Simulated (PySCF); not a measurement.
Trends in electronic spectra. Method used: PySCF 2.14.0, density-fitted response routines, TDDFT B3LYP/def2-SVPD, vertical, gas phase, core orbitals frozen in the response. Geometries: PBE0-D3(BJ)/def2-SVP; one conformer of each isolated species. Triplets are in the Tamm–Dancoff approximation. Relativistic effects are left out although some hold elements past zinc.

Question: Rank by computed lowest singlet excitation energy, lowest first.
A. `C1C(=[CH][GeH2][CH]=1)C(F)F`
B. `OCC1C=CC=C1`
C. `CC=C=CC(C)=O`
D. `CC(=O)N[BH2-][S+](C)C`
E. `[OH][Zn][OH]`

Answer: C (3.77 eV), A (4.48 eV), B (4.78 eV), E (5.09 eV), D (5.59 eV).

```csv
SMILES,S1 (eV),first f ≥ 0.01 (nm),α (au),gap (eV),T1 (eV),S1 mainly
CC=C=CC(C)=O,3.77,217,82.9,5.25,3.31,H→L (97%)
FC(F)C1=[CH][GeH2][CH]=C1,4.48,277,88.3,4.97,2.81,H→L (97%)
OCC1C=CC=C1,4.78,259,72.8,5.21,3.00,H→L (97%)
[OH][Zn][OH],5.09,213,32.0,6.37,4.77,H→L (99%)
CC(=O)N[BH2-][S+](C)C,5.59,203,101.2,6.69,5.15,H-1→L+3 (54%)
```

H and L stand for HOMO and LUMO.

Time and hardware: 5 timed runs behind this (TDDFT B3LYP/def2-SVPD; inputs of 5 to 20 atoms) took 6.2 s to 15 min of wall time each (median 2.6 min), on one thread of Intel Xeon at 2.5 GHz (where recorded). Some hosts were shared, so the times are rough.
